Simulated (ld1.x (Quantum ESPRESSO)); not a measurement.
## PBEsol ultrasoft dataset for curium (Cm), fully relativistic all-electron reference.

Input for ld1.x (Quantum ESPRESSO) 7.5:

```
&input
   title='Cm', zed=96., rel=2, dft='PBESOL', iswitch=3,
   config='[Rn] 5f7 6d1 7s1 7p1', rel_dist='average',
   nld=7, rlderiv=4.65, eminld=-6.0, emaxld=5.0, deld=0.02
 /
 &inputp
   pseudotype=3, tm=.true., lloc=-1, rcloc=3.35,
   nlcc=.false.,
   which_augfun='PSQ', rmatch_augfun_nc=.true.,
   file_pseudopw='Cm.UPF', file_wfcaegen='ae.wfc', file_wfcncgen='nc.wfc', file_beta='beta', file_chi='chi', file_wfcusgen='us.wfc'
 /
8
6S  1  0   2.00   0.00  1.85  2.40  0.0
7S  2  0   1.00   0.00  1.85  2.40  0.0
6P  2  1   6.00   0.00  2.60  3.30  0.0
7P  3  1   1.00   0.00  2.60  3.30  0.0
6D  3  2   1.00   0.00  3.10  4.30  0.0
6D  3  2   0.00   0.20  3.10  4.30  0.0
5F  4  3   7.00   0.00  1.30  1.45  0.0
5F  4  3   0.00   3.45  1.30  1.45  0.0
 &test
   configts(1)='5f7 6s2 6p6 6d1 7s1 7p1'
 /
```

Command:

```bash
ld1.x < Cm.in > Cm.out
```

Resulting log (shortened: banner, matrices, multipoles, cross overlaps and the repeated all-electron block are left out):

```
[... start of the log left out ...]
     Wfc 6P LC norm =  0.99971760 SC norm =  0.00028240 missing  0.00000000

     Wfc 6P LC norm =  0.99979392 SC norm =  0.00020607 missing  0.00000000

     Wfc 7P LC norm =  0.99997712 SC norm =  0.00002278 missing  0.00000010

     Wfc 7P LC norm =  0.99998393 SC norm =  0.00001445 missing  0.00000162

     Wfc 6D LC norm =  0.99992500 SC norm =  0.00007499 missing  0.00000002

     Wfc 6D LC norm =  0.99993604 SC norm =  0.00006320 missing  0.00000076

     Wfc 5F LC norm =  0.99957894 SC norm =  0.00042106 missing  0.00000000

     Wfc 5F LC norm =  0.99960005 SC norm =  0.00039994 missing  0.00000001
      Wfc-us  6S rcutus= 2.425  Estimated cut-off energy=     9.80 Ry
      Wfc-us  7S rcutus= 2.425  Estimated cut-off energy=    19.86 Ry
      Wfc-us  6P rcutus= 3.273  Estimated cut-off energy=     8.54 Ry
      Wfc-us  6P rcutus= 3.273  Estimated cut-off energy=     8.27 Ry
      Wfc-us  7P rcutus= 3.273  Estimated cut-off energy=     6.62 Ry
      Wfc-us  7P rcutus= 3.273  Estimated cut-off energy=    15.45 Ry
      Wfc-us  6D rcutus= 4.309  Estimated cut-off energy=     6.37 Ry
      Wfc-us  6D rcutus= 4.309  Estimated cut-off energy=     6.32 Ry
      Wfc-us  6D rcutus= 4.309  Estimated cut-off energy=    11.41 Ry
      Wfc-us  6D rcutus= 4.309  Estimated cut-off energy=    11.12 Ry
      Wfc-us  5F rcutus= 1.434  Estimated cut-off energy=    76.80 Ry
      Wfc-us  5F rcutus= 1.434  Estimated cut-off energy=    76.62 Ry
      Wfc-us  5F rcutus= 1.434  Estimated cut-off energy=   124.08 Ry
      Wfc-us  5F rcutus= 1.434  Estimated cut-off energy=   122.02 Ry

 %%%%%%%%%%%%%%%%%%%%%%%%%%%%%%%%%%%%%%%%%%%%%%%%%%%%%%%%%%%%%%%%%%%%%%%%%%%%%%
     Error in routine find_q (1):
     problem finding q
 %%%%%%%%%%%%%%%%%%%%%%%%%%%%%%%%%%%%%%%%%%%%%%%%%%%%%%%%%%%%%%%%%%%%%%%%%%%%%%

     stopping ...
```

The run stopped because no Bessel wave vectors were found that match the logarithmic derivative at the chosen radius.

The run took about 0.28 s on one core of a shared server CPU.
